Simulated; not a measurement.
Reaction (ligand exchange at the Si–N bond): `C=N[SiH2]C` + `CCS` → `CCS[SiH2]C` + `C=N`

Gas-phase electronic energies from the program, PBE0-D4/def2-TZVP geometries. CCSD(T)/CBS adds triple-zeta CCSD(T) − MP2 to the extrapolated MP2 energy (def2 sets, frozen cores). This one scheme is used for every species. DFT in def2-TZVPP. B3LYP here is the variant with VWN-RPA as its local correlation; programs differ in this. Each species was taken in one conformer, which may not be the lowest.

```
             level  ΔE (kcal/mol)  difference from CCSD(T)/CBS
            PBE-D4           -6.0                         -1.0
         r2SCAN-D4           -4.9                          0.1
          B3LYP-D4           -4.0                          1.0
           ωB97X-V           -4.4                          0.6
           ωB97M-V           -4.3                          0.7
            B2PLYP           -3.2                          1.8
               PBE           -5.0                          0.0
              PBE0           -5.0                          0.0
             B3LYP           -2.5                          2.5
     HF/def2-TZVPP           -1.3                          3.7
   CCSD/def2-TZVPP           -4.0                          1.0
CCSD(T)/def2-TZVPP           -4.5                          0.5
    MP2/def2-QZVPP           -4.9                          0.1
SCS-MP2/def2-QZVPP           -4.1                          0.9
      HF/CBS(def2)           -1.0                          4.0
    CCSD/CBS(def2)           -4.4                          0.6
       CCSD(T)/CBS           -5.0                            0
```

Largest T1 diagnostic among the species: 0.012.

In def2-TZVPP, CCSD(T) changes the Hartree–Fock value by −3.3 kcal/mol (the triples alone add −0.6 kcal/mol) and MP2 changes it by −3.5 kcal/mol. The D4 term adds −1.5 kcal/mol with B3LYP and −0.9 kcal/mol with PBE0; it sums over pairs of atoms, weighted by their polarisabilities, and B3LYP, whose exchange is more repulsive, gets the larger term.

CCSD(T)/CBS has its own doubt, a few kJ/mol and more with outer-core shells, so smaller differences from it don't rank the levels.

Wall times of runs on species here (5 to 15 atoms): PBE0-D4/def2-TZVPP single point (4 runs), 0.8 to 2.5 s each on 2 to 4 threads, plus one NVIDIA H100 GPU for one of the runs; B97M-V/def2-TZVPP single point (3 runs), 3.2 to 7.5 s each on 2 to 4 threads; MP2/def2-QZVPP single point (3 runs), 4.4 to 20 s each on 2 to 4 threads, plus one NVIDIA H100 GPU for one of the runs; PBE0-D4/def2-TZVP vibrational analysis (3 runs), 11 s to 2 min each on 2 to 4 threads. They ran on AMD EPYC 7R13 or Intel Xeon Platinum 8259CL (where recorded). Some hosts and some GPUs were shared with other jobs. The program was a development build.
